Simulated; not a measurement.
Species: Md39+. Configuration: [Kr] 4d10 4f14 5s2.

Method: Dirac Kohn-Sham, PBE, spin-unpolarised, spherical densities, finite nucleus; Fermi nuclear charge, rms radius 5.89 fm (estimated from 0.836 A^(1/3) + 0.57 fm); computed with a radial shooting solver on a logarithmic mesh with Libxc functionals.

Energy parts (hartree):
| part | energy |
|---|---|
| total | -35038.8569 |
| kinetic | 45611.1873 |
| electron-nucleus | -89703.1056 |
| Hartree | 9570.1367 |
| exchange-correlation | -517.0753 |

Orbitals (lengths in bohr, moments of r in powers of bohr; r(max) is where P^2 peaks):
orbital  occ.  eigenvalue (hartree)    r(max)  <1/r>
1s1/2       2             -5407.527  0.006778  146.4
2s1/2       2             -1087.876   0.04183  37.91
2p1/2       2             -1055.980   0.02890  38.00
2p3/2       4             -829.4468   0.03908  25.43
3s1/2       2             -318.2268    0.1187  13.65
3p1/2       2             -303.2770    0.1090  13.58
3p3/2       4             -249.5831    0.1289  10.24
3d3/2       4             -226.1282   0.09831  10.14
3d5/2       6             -215.8606    0.1034  9.538
4s1/2       2             -119.0302    0.2618  5.917
4p1/2       2             -112.0037    0.2565  5.821
4p3/2       4             -96.95063    0.2931  4.683
4d3/2       4             -85.87956    0.2788  4.525
4d5/2       6             -83.16548    0.2887  4.316
4f5/2       6             -68.68493    0.2383  4.104
4f7/2       8             -67.89966    0.2424  4.026
5s1/2       2             -59.23012    0.5094  2.966

The highest occupied level is 5s1/2 at -1611.7 eV. For comparison, the ionisation energy in NIST's Atomic Spectra Database is 1620 eV (theoretical). In exact Kohn-Sham theory the highest level is minus the ionisation energy, but local and semilocal functionals leave it too shallow, through self-interaction and a potential that decays too fast; potentials with the right tail come closer.

Cost: the run behind this needed 0.11 s (wall time) on one thread (processor not recorded).
